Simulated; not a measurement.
Db4+, configuration [Rn] 5f14 6d1.

Calculated with a radial shooting solver on a logarithmic mesh with Libxc functionals: Dirac Kohn-Sham, PBE, spin-unpolarised, spherical densities, finite nucleus; open shells fill j = l - 1/2 first; Fermi nuclear charge, rms radius 5.96 fm (estimated from 0.836 A^(1/3) + 0.57 fm).

Energy parts (hartree):
total: -39716.2636
kinetic: 53119.1719
electron-nucleus: -106548.0295
Hartree: 14328.6439
exchange-correlation: -616.0500

Orbitals (lengths in bohr, moments of r in powers of bohr; r(max) is where P^2 peaks):
\begin{tabular}{lrrrrrr}
orbital & occ. & eigenvalue (hartree) & r(max) & <r^2> & <r> & small-component weight \\ \hline
1s1/2 & 2 & -5920.859 & 0.006219 & 0.0001759 & 0.01106 & 1.75e-01 \\
2s1/2 & 2 & -1167.717 & 0.03911 & 0.002528 & 0.04547 & 4.24e-02 \\
2p1/2 & 2 & -1133.890 & 0.02654 & 0.001673 & 0.03592 & 4.28e-02 \\
2p3/2 & 4 & -855.6431 & 0.03734 & 0.002825 & 0.04810 & 3.38e-02 \\
3s1/2 & 2 & -307.8434 & 0.1116 & 0.01652 & 0.1195 & 1.48e-02 \\
3p1/2 & 2 & -291.7272 & 0.1021 & 0.01457 & 0.1111 & 1.49e-02 \\
3p3/2 & 4 & -225.4544 & 0.1232 & 0.02056 & 0.1328 & 1.22e-02 \\
3d3/2 & 4 & -200.1869 & 0.09369 & 0.01516 & 0.1136 & 1.21e-02 \\
3d5/2 & 6 & -187.9890 & 0.09903 & 0.01671 & 0.1197 & 1.15e-02 \\
4s1/2 & 2 & -85.43045 & 0.2470 & 0.07477 & 0.2570 & 5.65e-03 \\
4p1/2 & 2 & -77.74981 & 0.2417 & 0.07317 & 0.2531 & 5.57e-03 \\
4p3/2 & 4 & -59.37084 & 0.2809 & 0.09801 & 0.2937 & 4.54e-03 \\
4d3/2 & 4 & -47.33066 & 0.2671 & 0.09430 & 0.2861 & 4.32e-03 \\
4d5/2 & 6 & -44.17359 & 0.2777 & 0.1016 & 0.2974 & 4.09e-03 \\
4f5/2 & 6 & -28.31707 & 0.2295 & 0.08959 & 0.2781 & 3.74e-03 \\
4f7/2 & 8 & -27.41552 & 0.2340 & 0.09290 & 0.2834 & 3.65e-03 \\
5s1/2 & 2 & -21.55364 & 0.4977 & 0.2983 & 0.5163 & 2.04e-03 \\
5p1/2 & 2 & -18.26680 & 0.5051 & 0.3140 & 0.5285 & 1.93e-03 \\
5p3/2 & 4 & -13.30139 & 0.5815 & 0.4205 & 0.6119 & 1.53e-03 \\
5d3/2 & 4 & -8.50338 & 0.6089 & 0.4943 & 0.6598 & 1.29e-03 \\
5d5/2 & 6 & -7.77991 & 0.6319 & 0.5360 & 0.6872 & 1.21e-03 \\
5f5/2 & 6 & -2.36265 & 0.7157 & 0.9232 & 0.8819 & 7.51e-04 \\
5f7/2 & 8 & -2.23928 & 0.7307 & 0.9771 & 0.9065 & 7.15e-04 \\
6s1/2 & 2 & -4.49989 & 1.024 & 1.374 & 1.110 & 5.25e-04 \\
6p1/2 & 2 & -3.44869 & 1.095 & 1.640 & 1.210 & 4.39e-04 \\
6p3/2 & 4 & -2.59086 & 1.301 & 2.354 & 1.450 & 3.04e-04 \\
6d3/2 & 1 & -1.43300 & 1.634 & 4.139 & 1.912 & 1.67e-04 \\
6d5/2 & 0 & -1.36404 & 1.715 & 4.532 & 2.002 & 1.52e-04 \\
\end{tabular}

The highest occupied level is 6d3/2 at -38.994 eV. For comparison, the ionisation energy in NIST's Atomic Spectra Database is 43 eV (theoretical). In exact Kohn-Sham theory the highest level is minus the ionisation energy, but local and semilocal functionals leave it too shallow, through self-interaction and a potential that decays too fast; potentials with the right tail come closer. The electron density at the nucleus is 1.878e+07 e/bohr^3. Summed over all electrons, <r^2> = 44.32 bohr^2, which gives a Langevin (diamagnetic) susceptibility term of -35.1 x 10^-6 cm^3/mol.

Beside tabulated values, note that spin-unpolarised runs miss the spin-polarisation part of the exchange energy of open shells.

Cost: the run behind this needed 0.21 s on one thread (processor not recorded).
